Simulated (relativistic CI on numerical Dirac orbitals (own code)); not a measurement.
Forbidden transitions in Ac XXIX

Calculated at this level of theory: Dirac-Coulomb-Breit CI, separate exchange-only KLI orbitals for each configuration, QED by a radiative potential, unscaled Slater integrals (own radial code, finite nucleus).

Configurations in the expansion (outside the closed core [Kr]): 4d¹⁰4f¹⁴5s, 4d¹⁰4f¹⁴5p, 4d¹⁰4f¹³5s², 4d¹⁰4f¹⁴5d, 4d¹⁰4f¹³5s5p, 4d¹⁰4f¹⁴5f, 4d¹⁰4f¹⁴5g, 4d¹⁰4f¹³5s5d, 4d¹⁰4f¹⁴6s, 4d¹⁰4f¹⁴6p, 4d⁹4f¹⁴5s², 4d¹⁰4f¹³5s5f, 4d¹⁰4f¹³5s6s, 4d¹⁰4f¹⁴6d, 4d¹⁰4f¹³5s6p, 4d⁹4f¹⁴5s5p, 4d¹⁰4f¹⁴6f, 4d¹⁰4f¹⁴7s. Double excitations out of closed p, d and f shells are left out; levels of such configurations are missing from the list, as are those of other unlisted configurations, and high levels can miss mixing partners.

| λ vac (Å) | Lower | Upper | Type | A (s⁻¹) | E lower (cm⁻¹) | E upper (cm⁻¹) |
| --- | --- | --- | --- | --- | --- | --- |
| 54.437 | 4d¹⁰4f¹⁴5s ²S1/2 [1] | 4d¹⁰4f¹³5s5p ²D3/2 [16] | E2 | 1.64e+07 | 0 | 1836972 |
| 108.31 | 4d¹⁰4f¹⁴5s ²S1/2 [1] | 4d¹⁰4f¹³5s² ²F°7/2 [3] | E3 | 3.11e+00 | 0 | 923263 |
| 213.58 | 4d¹⁰4f¹³5s5p ⁴D7/2 [6] | 4d¹⁰4f¹³5s5p ⁴G11/2 [15] | E2 | 7.26e+04 | 1357616 | 1825814 |
| 219.00 | 4d¹⁰4f¹³5s5p ⁴G5/2 [10] | 4d¹⁰4f¹³5s5p ⁴D1/2 [21] | E2 | 7.83e+04 | 1432752 | 1889378 |
| 232.01 | 4d¹⁰4f¹³5s5p ²G7/2 [7] | 4d¹⁰4f¹³5s5p ⁴G11/2 [15] | E2 | 2.43e+04 | 1394800 | 1825814 |
| 232.99 | 4d¹⁰4f¹³5s5p ⁴G9/2 [8] | 4d¹⁰4f¹³5s5p ⁴G11/2 [15] | E2 | 2.81e+04 | 1396606 | 1825814 |
| 232.99 | 4d¹⁰4f¹³5s5p ⁴G9/2 [8] | 4d¹⁰4f¹³5s5p ⁴G11/2 [15] | M1 | 8.24e+05 | 1396606 | 1825814 |
| 239.55 | 4d¹⁰4f¹³5s5p ²D5/2 [12] | 4d¹⁰4f¹³5s5p ⁴D1/2 [21] | E2 | 3.43e+04 | 1471922 | 1889378 |
| 241.92 | 4d¹⁰4f¹³5s5p ⁴F3/2 [13] | 4d¹⁰4f¹³5s5p ⁴D1/2 [21] | M1 | 8.05e+05 | 1476012 | 1889378 |
| 1368.0 | 4d¹⁰4f¹³5s² ²F°7/2 [3] | 4d¹⁰4f¹³5s² ²F°5/2 [5] | M1 | 5.99e+03 | 923263 | 996361 |

Terms are leading LS components. Brackets give the number of a level in order of energy, since labels repeat. The list gives strong lines, with weight on those to low levels. Levels whose partners in the same complex of configurations lie outside the list can be far off, and so can their lines. Rates are taken at the computed energies, electric ones in the length gauge.

At this charge energies of transitions that change n are usually good to better than 1 %, and those within a shell (Δn = 0) to a few per cent.

(1) From the table, what is the radiative lifetime of 4d¹⁰4f¹³5s5p ⁴G11/2?

Results:

(1) The listed rates from this level add up to about 9.49e+05 s⁻¹, 100 % of its decay; with all channels τ = 1.05e-06 s.

LS names give the leading component of a level, which can be under half, so a name can repeat, a term be missing and a line seem to break the LS rules.

Time and hardware: the calculation behind this took 1.2 s on one thread of Arm Neoverse V2. The host was shared with other jobs, which can slow a run.
